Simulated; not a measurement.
beryllium hydride (HBe), doublet, at a GFN2-xTB geometry (such geometries of metal compounds can be far from the true shape); CAM-B3LYP/6-31G**.

Starting point, a job that works:

The program was given this input:
Input:
```yaml
crystal:
  periodic: [false, false, false]
  atoms:
    - {symbol: Be, position_ang: [-0.00000000, -0.00000000, -0.26247756]}
    - {symbol: H, position_ang: [0.00000000, 0.00000000, 1.04991026]}
basis:
  gaussian:
    orbitals: 6-31G__.json
hamiltonian:
  xc: cam_b3lyp
magnetization: {spin_polarized: true, initial_magnetization: 1}
```
The basis file holds 6-31G** in the JSON format of the Basis Set Exchange.

It converges to -15.23465 Eh.

Edit:
```diff
 magnetization: {spin_polarized: true, initial_magnetization: 1}
+kpoints:
+  mp_grid: {grid: [1, 1, 1]}
```

Q: Predict the outcome of the edited job.

A: A plane-wave key was typed in a Gaussian-basis run. The program stops before any SCF cycle: `Error: invalid value for 'basis.gaussian': such a run doesn't read kpoints; remove what it names`.

Edit:
```diff
 crystal:
-  periodic: [false, false, false]
   atoms:
```

Q: What does the program do after this edit?

A: periodic was left out. The program stops before any SCF cycle: `Error: YAML parse error: error: line 2 column 3: crystal: missing field 'lattice' (a structure is typed as 'lattice' and 'atoms', a molecule's as 'atoms' in Å alone, or read from a run's directory, 'checkpoint')`.

Edit:
```diff
   xc: cam_b3lyp
-magnetization: {spin_polarized: true, initial_magnetization: 1}
+magnetization: {spin_polarized: true, initial_magnetization: 2}
```

Q: What happens when this is run?

A: initial_magnetization was given the multiplicity, not the unpaired electrons. The program stops before any SCF cycle: `Error: a molecule whose nuclei and cores have a total charge of 5 cannot have a net charge of 0 together with 2 unpaired electrons`.

Edit:
```diff
 crystal:
-  periodic: [false, false, false]
+  periodic: [true, true, true]
   atoms:
```

Q: What does the program do after this edit?

A: periodic was left true beside a Gaussian basis. The program stops before any SCF cycle: `Error: YAML parse error: error: line 2 column 3: crystal: missing field 'lattice' (a structure is typed as 'lattice' and 'atoms', a molecule's as 'atoms' in Å alone, or read from a run's directory, 'checkpoint')`.
